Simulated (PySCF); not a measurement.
**Electron correlation in Pu⁷⁷⁺ (plutonium, charge +77)**

[Ne] 3s2 3p5, 2P determinant. Computed with PySCF 2.14 in an even-tempered Gaussian basis (16 s from 27 bohr⁻², ratio 2.5; 13 p from 35 bohr⁻², ratio 2.5; 4 d from 140 bohr⁻², ratio 2.7; 4 f from 210 bohr⁻², ratio 2.7), with the spin-free X2C one-electron Hamiltonian (Gaussian nucleus). Frozen: 1s2; 15 electrons correlated; the 18 highest virtual orbitals of each spin left out.

| level | correlation energy (mhartree) |
| --- | --- |
| CCSD | -702.56 |
| (T) | -0.36 |
| CCSD(T) | -702.92 |

Diagnostics: T1 = 0.00013, D1 = 0.0006, largest double amplitude 0.010.

**Question.** Is a single reference adequate?

**Answer.** Yes, within this model without spin-orbit coupling: T1 lies below 0.03 and no double amplitude reaches 0.07.

At this charge the one-electron X2C treatment keeps the bare 1/r₁₂, with no two-electron picture change or Breit term. The effect here is smaller than on the frozen 1s shell; and a scalar Hamiltonian misses the large spin-orbit splitting of the p shells.
